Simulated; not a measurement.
Isomers of Sn2RuC4Cl6O4 (singlet), relaxed with PBE-D4/def2-SVP; total energies from the program at PBE0-D4/def2-TZVP.

| isomer | description | energy (Eh) |
| --- | --- | --- |
| A | cis-Ru(SnCl3)2(CO)4 (Sn2RuC4Cl6O4) | -3737.43110 |
| B | trans-Ru(SnCl3)2(CO)4 (Sn₂RuC₄Cl₆O₄) | -3737.43587 |

In the def2 sets Ru, Sn take a core potential; there is no spin–orbit coupling. Single mean-field runs in def2-TZVP are fitted with def2-universal-jkfit.

Problem. Work out the relative energies (1 Eh = 2625.5 kJ/mol) and the Boltzmann populations at 800 K from electronic energies alone (R = 8.314 J/mol/K).

Solution. ΔE: A 12.5, B 0.0 kJ/mol. RT = 6.65 kJ/mol. Factors exp(−ΔE/RT): A 0.153, B 1; sum 1.153. Populations: A 13.3 %, B 86.7 %. Zero-point energy, vibrational entropy and symmetry numbers are left out and can shift these; an error of 4 kJ/mol changes a ratio by a factor of 1.8. Over the other density-functional and correlated levels in def2 sets, the gap between B and A ranges from -5 to 11 kJ/mol.

Run times: of two timed runs behind this (PBE0-D4/def2-TZVP single point; inputs of 17 atoms), the shorter took 3.3 s of wall time and the longer 3.8 s, on one NVIDIA H100 GPU, with 2 threads of AMD EPYC 7R13. The hosts and some GPUs were shared, so the times are rough. The program was a development build.
